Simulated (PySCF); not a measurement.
Choosing a molecule for a target property.

Species are written as SMILES; each is one conformer at its optimised geometry, gas phase, non-relativistic unless stated. Electronic properties by PySCF.

The conformers computed, where there is a choice (atom-mapped SMILES and torsion angles):
- `[CH3:1][CH2:2][c:3]1[cH:4][n:5]2[c:6]([F:7])[cH:8][cH:9][cH:10][c:11]2[n:12]1`: C1–C2–C3–C4 -94°
- `[CH3:1][C:2](=[O:3])[c:4]1[p:5][cH:6][p:7][cH:8][p:9]1`: C1–C2–C4–P5 5°
- `[CH2:1]=[CH:2][CH2:3][PH:4][c:5]1[cH:6][cH:7][cH:8][s:9]1`: C1–C2–C3–P4 -108°, C2–C3–P4–C5 163°, C3–P4–C5–C6 111°
- `[cH:1]1[cH:2][o:3][c:4](-[n:5]2[cH:6][cH:7][cH:8][cH:9]2)[cH:10]1`: O3–C4–N5–C6 0°
- `[O:1]=[CH:2][C@@H:3]([F:4])[C@H:5]1[CH:6]=[CH:7][S:8][S:9][CH2:10]1`: O1–C2–C3–F4 -177°, C2–C3–C5–C6 178°
- `[CH3:1][c:2]1[p:3][cH:4][s:5][c:6]1[CH:7]1[CH2:8][CH2:9]1`: S5–C6–C7–C8 34°

Question: Wanted: HOMO energy below -7 eV (PBE0/pcSseg-1) and HOMO–LUMO gap above 5.5 eV (PBE0/pcSseg-1), at GFN2-xTB geometries. Which candidate meets both?
A. `c1cc(n2cc(nc2c1)CC)F`
B. `c1coc(-n2cccc2)c1`
C. `p1cpc(pc1)C(C)=O`
D. `C(=S)=NC`
E. `C=CCPc1cccs1`

Answer: D. Computed values:
| species | HOMO energy | HOMO–LUMO gap |
| --- | --- | --- |
| p1cpc(pc1)C(C)=O | -7.29 eV | 4.05 eV |
| C(=S)=NC | -7.09 eV | 6.73 eV |
| C=CCPc1cccs1 | -6.74 eV | 5.84 eV |
| c1cc(n2cc(nc2c1)CC)F | -6.26 eV | 5.32 eV |
| c1coc(-n2cccc2)c1 | -6.03 eV | 5.66 eV |

Question: Wanted: dipole moment below 2.1 D (PBE0/pcSseg-1) and smallest rotational constant below 0.54 GHz (GFN2-xTB), at GFN2-xTB geometries. Which candidate meets both?
A. `c1coc(-n2cccc2)c1`
B. `S=C=NC`
C. `O=C[C@@H](F)[C@H]1C=CSSC1`
D. `CCc1cn2c(F)cccc2n1`
E. `Cc1pcsc1C1CC1`
F. `CC(=O)c1pcpcp1`

Answer: D. Computed values:
```
                  species  dipole moment  smallest rotational constant
        c1coc(-n2cccc2)c1         1.38 D                     0.766 GHz
       CCc1cn2c(F)cccc2n1         1.57 D                     0.515 GHz
O=C[C@@H](F)[C@H]1C=CSSC1         1.98 D                     0.628 GHz
            Cc1pcsc1C1CC1         2.17 D                     0.705 GHz
           CC(=O)c1pcpcp1         2.57 D                     0.566 GHz
                   S=C=NC         3.43 D                     2.538 GHz
```

Time and hardware: 7 timed runs behind this (PBE0/pcSseg-1 NMR shielding; inputs of 7 to 21 atoms) took 12 s to 3.2 min of wall time each (median 54 s), on one thread of various AMD EPYC, Arm Neoverse and Intel Xeon processors (where recorded). Some hosts were shared with other jobs, which can slow a run.
